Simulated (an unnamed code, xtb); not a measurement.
System: sum formula TaOBr, net charge 0, triplet state. The spin state was set by rule; other spins were not relaxed. SMILES: [O]=[Ta][Br]

Atoms: Ta1, O2, Br3. Bonds: Ta1-O2, Ta1-Br3.

Optimised bond lengths (Å) and angles (degrees) at several levels: GFN-FF with xtb; HF/def2-TZVP with the unnamed code; SVWN5/def2-TZVP with the unnamed code; PBE/def2-TZVP with the unnamed code; B3LYP-D3(BJ)/def2-TZVP with the unnamed code; wB97X-V/def2-TZVP with the unnamed code; MP2/def2-TZVP with the unnamed code.

```json
[
 {"coordinate": "Ta1-O2", "GFN-FF": "1.769", "HF/def2-TZVP": "1.693", "SVWN5/def2-TZVP": "…", "PBE/def2-TZVP": "1.718", "B3LYP-D3(BJ)/def2-TZVP": "1.712", "wB97X-V/def2-TZVP": "1.699", "MP2/def2-TZVP": "1.717"},
 {"coordinate": "Ta1-Br3", "GFN-FF": "2.311", "HF/def2-TZVP": "2.527", "SVWN5/def2-TZVP": "…", "PBE/def2-TZVP": "2.468", "B3LYP-D3(BJ)/def2-TZVP": "2.484", "wB97X-V/def2-TZVP": "2.470", "MP2/def2-TZVP": "2.489"},
 {"coordinate": "O2-Ta1-Br3", "GFN-FF": "180.0", "HF/def2-TZVP": "125.3", "SVWN5/def2-TZVP": "…", "PBE/def2-TZVP": "114.0", "B3LYP-D3(BJ)/def2-TZVP": "116.8", "wB97X-V/def2-TZVP": "118.1", "MP2/def2-TZVP": "117.1"}
]
```

**Question.** Fill in the missing entries.

**Answer.** 
- Ta1-O2, SVWN5/def2-TZVP: 1.705
- Ta1-Br3, SVWN5/def2-TZVP: 2.428
- O2-Ta1-Br3, SVWN5/def2-TZVP: 112.4
